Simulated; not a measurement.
`C=[C]([AlH2])SC`, relaxed with RKS PBE0-D4/def2-TZVP in the Gaussian-basis code of the program from a PBE-D4/def2-SVP geometry. The force threshold is 0.005 eV/Å; the program also tests the step.

The species carries charge 0 and has multiplicity 1.

Start:

```xyz
12

C     0.309   -1.458    1.610
C     0.053   -0.574    0.599
Al    1.630    0.481    0.088
S    -1.565   -0.537   -0.106
C    -1.462    0.798   -1.336
H    -0.451   -2.154    2.012
H     1.308   -1.507    2.074
H     1.661    1.529   -1.121
H     2.934    0.209    0.975
H    -2.470    0.866   -1.791
H    -0.728    0.574   -2.135
H    -1.219    1.773   -0.869
```

| step | energy (eV) | largest force (eV/Å) | largest move (Å) |
| --- | --- | --- | --- |
| 1 | -20647.3438 | 0.772 | 0.000 |
| 2 | -20647.3941 | 0.294 | 0.038 |
| 3 | -20647.3973 | 0.159 | 0.031 |
| 4 | -20647.3991 | 0.085 | 0.027 |
| 5 (rejected) | -20647.3990 | 0.051 | 0.015 |
| 6 | -20647.3995 | 0.021 | 0.008 |
| 7 | -20647.3995 | 0.010 | 0.006 |
| 8 | -20647.3996 | 0.003 | 0.007 |
| 9 | -20647.3996 | 0.008 | 0.015 |
| 10 | -20647.3996 | 0.009 | 0.018 |
| 11 | -20647.3996 | 0.010 | 0.030 |
| 12 | -20647.3996 | 0.007 | 0.006 |
| 13 | -20647.3996 | 0.007 | 0.003 |
| 14 | -20647.3996 | 0.006 | 0.010 |
| 15 | -20647.3996 | 0.003 | 0.010 |

End:

```xyz
12

C     0.306   -1.436    1.585
C     0.048   -0.563    0.594
Al    1.613    0.486    0.103
S    -1.564   -0.499   -0.072
C    -1.445    0.775   -1.332
H    -0.443   -2.111    1.997
H     1.298   -1.500    2.021
H     1.620    1.594   -1.031
H     2.920    0.150    0.934
H    -2.439    0.849   -1.777
H    -0.733    0.509   -2.114
H    -1.181    1.744   -0.907
```

Hardware: 4 threads of a server CPU on a shared host. Wall time 65 s, peak host memory 0.59 GiB.
